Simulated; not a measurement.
All-electron atom: S2+ in [Ne] 3s2 3p2 (the NIST ground configuration). Calculated with a radial shooting solver on a logarithmic mesh with Libxc functionals: Dirac Kohn-Sham, PBE, spin-unpolarised, spherical densities, finite nucleus; open shells fill j = l - 1/2 first; Fermi nuclear charge, rms radius 3.2611 fm.

Unscreened Slater integrals over Kohn-Sham orbitals (hartree). Large and small components are both included. Empty in this configuration: 3p3/2.

integral            value
F0(3p1/2,3p1/2)   0.51187
F0(3p1/2,3s1/2)   0.53890
G1(3p1/2,3s1/2)   0.35935
F0(3p1/2,2p3/2)   0.69427
G2(3p1/2,2p3/2)  0.048457
F0(3p1/2,2p1/2)   0.69466
G0(3p1/2,2p1/2)  0.048885
F0(3p1/2,3p3/2)   0.51104
G2(3p1/2,3p3/2)   0.26022
F0(3s1/2,3s1/2)   0.57091
F0(3s1/2,2p3/2)   0.75680
G1(3s1/2,2p3/2)  0.057509
F0(3s1/2,2p1/2)   0.75719
G1(3s1/2,2p1/2)  0.057475
F0(3s1/2,3p3/2)   0.53792
G1(3s1/2,3p3/2)   0.35842
F0(2p3/2,2p3/2)    2.0746
F2(2p3/2,2p3/2)   0.95994
F0(2p3/2,2p1/2)    2.0800
G2(2p3/2,2p1/2)   0.96045
F0(2p3/2,3p3/2)   0.69221
F2(2p3/2,3p3/2)   0.12001
G0(2p3/2,3p3/2)  0.048669
G2(2p3/2,3p3/2)  0.048461
F0(2p1/2,2p1/2)    2.0855
F0(2p1/2,3p3/2)   0.69260
G2(2p1/2,3p3/2)  0.048401
F0(3p3/2,3p3/2)   0.51022
F2(3p3/2,3p3/2)   0.25986

Cost: the run behind this took 0.06 s (wall time) on one thread of Arm Neoverse V2. The host was shared, so the time is rough.
